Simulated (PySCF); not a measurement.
C3H9AsBN.
InChI=1S/C3H9AsBN/c1-3-6-5(2)4/h5H,4H2,1-2H3/t5-/m0/s1

Torsions of this conformer, `[CH3:1][C:2]#[N+:3][B@@H-:4]([CH3:5])[AsH2:6]`: H–As6–B4–N3 42°, H–As6–B4–N3 -46°.

The closed-shell ground state was solved at several levels (PySCF, density fitting, gas phase). One conformer (not necessarily the lowest) at the GFN2-xTB geometry, without solvent, vibrations or thermal averaging. The calculation is non-relativistic and has no spin–orbit coupling, an omission that weighs most on arsenic.

```
                       level  basis functions  HOMO (eV)  LUMO (eV)  gap (eV)  dipole (D)
               PBE0/pcSseg-1              171      -6.04      -0.74      5.30        7.35
B3LYP/pcJ-1 (pcSseg-1 on As)              266      -5.83      -0.97      4.86        7.15
```

**Question.** Estimate the row for wB97X-D/def2-SVPD, a basis of 210 functions; the other rows only guide the guess.

**Answer.** HOMO -7.68 eV, LUMO 0.89 eV, gap 8.57 eV, dipole 7.57 D.

**Question.** Over all these levels, which gives the widest orbital gap and which the narrowest?

**Answer.** wB97X-D/def2-SVPD (range-separated hybrid) has the widest, 8.57 eV, and B3LYP/pcJ-1 (pcSseg-1 on As) (global hybrid, 20 % exact exchange) the narrowest, 4.86 eV. Functional and basis both differ between the two, so the spread mixes both effects.

**Question.** How far do the dipole and the HOMO energy spread over the levels?

**Answer.** The dipole runs from 7.15 to 7.57 D (mean 7.36 D) and the HOMO from -7.68 to -5.83 eV.

Cost: 3 timed runs behind this (inputs of 15 atoms) took 47 s to 2.5 min of wall time each, on one thread of Arm Neoverse N1. For example: PBE0/pcSseg-1 NMR shielding, 47 s; TDDFT wB97X-D/def2-SVPD, 83 s. This isn't a like-for-like benchmark. The hosts were shared with other jobs, which can slow a run.
